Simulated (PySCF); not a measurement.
**NQR parameters of [RuCp(CO)2(H2O)]+ (SMILES [O+]#[C-]->[Ru+2]1234(<-[OH2])(<-[C-]#[O+])<-[cH]5[cH]->1[cH]->2[cH-]->3[cH]->45)**

Bonds: Ru1-C2, Ru1-C3, Ru1-C4, Ru1-C5, Ru1-C6, Ru1-C12, Ru1-C14, Ru1-O16, C2-C3, C2-C6, C3-C4, C4-C5, C5-C6, C12-O13, C14-O15. C2 carries H7; C3 carries H8; C4 carries H9; C5 carries H10; C6 carries H11; O16 carries H17, H18.

Total charge +1.

Level of theory for the field gradients with picture change: PBE0/pcSseg-1 (x2c-TZVPall-2c with s functions decontracted on Ru), spin–orbit X2C-1e with SNSO screening, gas phase, finite nuclei, structure from PBE0-D3(BJ)/def2-SVP (PySCF 2.14.0).

Quadrupole moments (barn): 17O -0.02558.

Task: Give Vzz, the asymmetry η and eQq/h.

Result: 
```tsv
nucleus	atoms	Vzz (au)	η	eQq/h (MHz)
17O	O13/O15	-0.289	0.32	1.74
17O	O16	-1.800	0.54	10.82
```

Task: What do the heavy atoms' gradients become without picture change?

Result: 
```json
{"atoms": "Ru1", "with picture change": "1.834", "without": "1.868"}
```

Vzz in au. Without picture change the untransformed operator acts on decoupled orbitals, whose amplitude near the nucleus is too large.

Time and hardware: the PySCF run behind this (18 atoms in its input) took 12 min on one thread of Arm Neoverse V1, with a peak memory of 2.2 GiB. The host was shared, so the time is rough.
